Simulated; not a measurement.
Question: Species: Rn II. Configuration: [Hg] 6p5. All-electron calculation, scalar-relativistic Kohn-Sham, r2SCAN, spin-polarised, spherical densities, finite nucleus; open shells are filled with parallel spins first (spin-orbit coupling, left out, can overturn this in heavy ions); meta-GGA in the generalised Kohn-Sham scheme; Fermi nuclear charge, rms radius 5.6915 fm. Program: a radial shooting solver on a logarithmic mesh with Libxc functionals. Some entries of the table are withheld. Estimate them.

orbital  occ.  eigenvalue (hartree)  r(max) (bohr)
1s up       1             -3626.368       0.009126
1s down     1             -3626.366       0.009126
2s up       1             -661.8643        0.05340
2s down     1             -661.8641        0.05340
2p up       3             -561.3616        0.04490
2p down     3             -561.3609        0.04490
3s up       1             -163.0695         0.1506
3s down     1             -163.0691         0.1506
3p up       3             -134.5367         0.1518
3p down     3             -134.5361         0.1518
3d up       5             -107.0952         0.1240
3d down     5             -107.0945         0.1240
4s up       1             -39.42794         0.3374
4s down     1             -39.42676         0.3374
4p up       3             -30.04849         0.3574
4p down     3             -30.04730         0.3574
4d up       5             -19.67776         0.3621
4d down     5             -19.67640         0.3621
4f up       7              -8.39530         0.3216
4f down     7              -8.39376         0.3216
5s up       1              -7.88510         0.7208
5s down     1              -7.88162         0.7209
5p up       3              -5.15074            (1)
5p down     3              -5.14851            (2)
5d up       5              -2.08805         0.9335
5d down     5              -2.08374         0.9335
6s up       1              -1.16945          1.650
6s down     1              -1.13978          1.644
6p up       3              -0.61287            (3)
6p down     2              -0.58079            (4)

Answer: 
(1) 5p up r(max) (bohr): 0.8006
(2) 5p down r(max) (bohr): 0.8008
(3) 6p up r(max) (bohr): 2.023
(4) 6p down r(max) (bohr): 2.021

The run behind this took 0.38 s on one thread of Arm Neoverse N1. The host was shared with other jobs, which can slow a run.
